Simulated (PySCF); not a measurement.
A GIAO shielding run with PySCF 2.14 (density fitting, non-relativistic, gas phase) on SMILES [SiH2]([SiH2][SiH2]C(=O)[SiH3])[SiH3], CH12OSi5:

```
$ OMP_NUM_THREADS=1 python probes_run.py task.json out

{"job": {"kind": "nmr", "xc": "PBE0", "basis": "pcSseg-1"}, "charge": 0, "multiplicity": 1}
O      0.414371     1.007998     0.005787
C      1.294213     0.150705    -0.011118
Si     2.416660     0.030316    -1.567212
Si     1.376897    -1.012119     1.531636
Si    -0.844687    -0.930172     2.170588
Si    -1.932248     0.805518     1.054220
Si    -1.979695     0.750418    -1.258686
H      3.796291     0.049861    -1.084488
H      2.105193    -1.257081    -2.186257
H      2.130404     1.145954    -2.460405
H      2.060785    -2.217245     1.046973
H      2.366305    -0.338673     2.381757
H     -0.889505    -0.860868     3.642484
H     -1.436612    -2.253650     1.892536
H     -3.340984     0.737636     1.523152
H     -1.479571     2.088237     1.606190
H     -3.353909     0.569870    -1.746771
H     -1.234255    -0.402350    -1.790988
H     -1.479457     1.944896    -1.932829
```

Hardware: 1 thread of an Arm Neoverse V1, shared host. The job also computes population analyses, field gradients.

(1) How large is the calculation?

(2) How long does it take, and how much memory does it need?

## Answers

(1) 96 electrons, 214 basis functions and 1233 auxiliary functions.

(2) 67 s of wall time, with 13 SCF cycles and 5 response iterations; peak memory 1.1 GiB. Times on a shared host scatter by some tens of per cent.
